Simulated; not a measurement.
Reaction (cleavage of the Si–Sn bond): `[CH3][AlH][SnH2][SiH3]` + `CC(=N)Cl` → `C/C(Cl)=N\[SiH3]` + `[CH3][AlH][SnH3]`

Computed with an electronic-structure code on PBE0-D4/def2-TZVP structures; ΔE is electronic, products minus reactants. CCSD(T)/CBS adds triple-zeta CCSD(T) − MP2 to the extrapolated MP2 energy (def2 sets, frozen cores). DFT in def2-TZVPP. def2 core potentials past Kr. For Sn outer-core shells are correlated without core-valence functions, which leaves a few kJ/mol of doubt a bond. One conformer a species, not always the lowest.

CCSD(T)/CBS gives +5.3 kJ/mol.

(1) Another level gave -2.5 kJ/mol. Which?
A. r2SCAN/def2-TZVPP
B. PBE0/def2-TZVPP
C. B2PLYP/def2-TZVPP
D. HF/def2-TZVPP

Largest T1 diagnostic among the species: 0.013.

Answers

(1) C. B2PLYP -2.5, HF/def2-TZVPP -12.8, PBE0 9.7, r2SCAN 3.1 kJ/mol.

In def2-TZVPP, CCSD(T) changes the Hartree–Fock value by +15.1 kJ/mol (the triples alone add +1.2 kJ/mol) and MP2 changes it by +11.7 kJ/mol.

CCSD(T)/CBS has its own doubt, a few kJ/mol and more with outer-core shells, so smaller differences from it don't rank the levels.

Wall times of runs on species here (8 to 13 atoms): PBE0-D4/def2-TZVPP single point (4 runs), 2.4 to 4.6 s each; PBE0-D4/def2-TZVP vibrational analysis (3 runs), 80 s to 2.6 min each. They ran on 2 to 4 threads of Arm Neoverse V1 or Arm Neoverse V2. The hosts were shared, so the times are rough. The program was a development build.
